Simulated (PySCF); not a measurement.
Isomers of C3H6N2Si, mass 98.030 u with the commonest isotopes. Computed with CAM-B3LYP/def2-SVPD in PySCF (dipole) on a GFN2-xTB geometry, gas phase. One conformer each, none proved a minimum here; rigid rotors.

**Question.** Order these by rotational constant A, smallest first.
A. `[CH2:1]=[C:2]([C:3]#[N:4])[SiH2:5][NH2:6]` with C1–C2–Si5–N6 -147°, C2–Si5–N6–H -36° and -179°
B. `[CH3:1]/[CH:2]=[N:3]/[SiH2:4][C:5]#[N:6]` with C2–N3–Si4–C5 121°
C. `c1(c[nH]nc1)[SiH3]`

**Answer.** A (3837 MHz), B (6369 MHz), C (8782 MHz).

**Question.** Order these by rotational constant B, smallest first.
A. `[CH3:1]/[CH:2]=[N:3]/[SiH2:4][C:5]#[N:6]` with C2–N3–Si4–C5 121°
B. `[CH2:1]=[C:2]([C:3]#[N:4])[SiH2:5][NH2:6]` with C1–C2–Si5–N6 -147°, C2–Si5–N6–H -36° and -179°
C. `[SiH3]c1cn[nH]c1`

**Answer.** A (1381 MHz), C (1907 MHz), B (2470 MHz).

**Question.** Order these by dipole moment, largest first.
A. `[CH3:1]/[CH:2]=[N:3]/[SiH2:4][C:5]#[N:6]` with C2–N3–Si4–C5 121°
B. `[SiH3]c1cn[nH]c1`
C. `[CH2:1]=[C:2]([C:3]#[N:4])[SiH2:5][NH2:6]` with C1–C2–Si5–N6 -147°, C2–Si5–N6–H -36° and -179°

**Answer.** A (5.25 D), C (3.41 D), B (2.25 D).

| SMILES | point group | Ia (u·Å²) | Ib (u·Å²) | Ic (u·Å²) | κ | μa (D) | μb (D) | μc (D) |
| --- | --- | --- | --- | --- | --- | --- | --- | --- |
| [SiH3]c1cn[nH]c1 | near Cs | 57.54 | 265.02 | 316.81 | -0.91 | 0.13 | 2.24 | 0.00 |
| C=C(C#N)[SiH2]N | C1 | 131.70 | 204.59 | 318.46 | -0.22 | 2.31 | 2.51 | 0.06 |
| C/C=N/[SiH2]C#N | C1 | 79.35 | 365.92 | 427.05 | -0.92 | 4.46 | 2.58 | 0.98 |

Timing: 3 timed runs behind this (TDDFT CAM-B3LYP/def2-SVPD; inputs of 12 atoms) needed 40 to 43 s of wall time each, on one thread of Arm Neoverse N1. The hosts were shared with other jobs, which can slow a run.
